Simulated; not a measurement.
Input:

Input:
```yaml
crystal:
  periodic: [false, false, false]
  atoms:
    - {symbol: O, position_ang: [0.25400641, 0.26960197, 0.01038281]}
    - {symbol: H, position_ang: [-0.60530210, -0.16674528, -0.00407789]}
    - {symbol: H, position_ang: [0.89953523, -0.44384545, -0.02398374]}
    - {symbol: H, position_ang: [-2.32628439, -1.54622504, -0.05500082]}
basis:
  gaussian:
    orbitals: def2-TZVPD
hamiltonian:
  xc: {name: wB97M-V}
total_charge: 1
magnetization: {spin_polarized: true, initial_magnetization: 2}
```

### Question
Which total energy does the run end on?

### Answer
-76.46668 Eh (wB97M-V/def2-TZVPD). The basis has 67 functions.

This state (charge 1, triplet) is run at the relaxed geometry of the species with charge 0 and multiplicity 2.
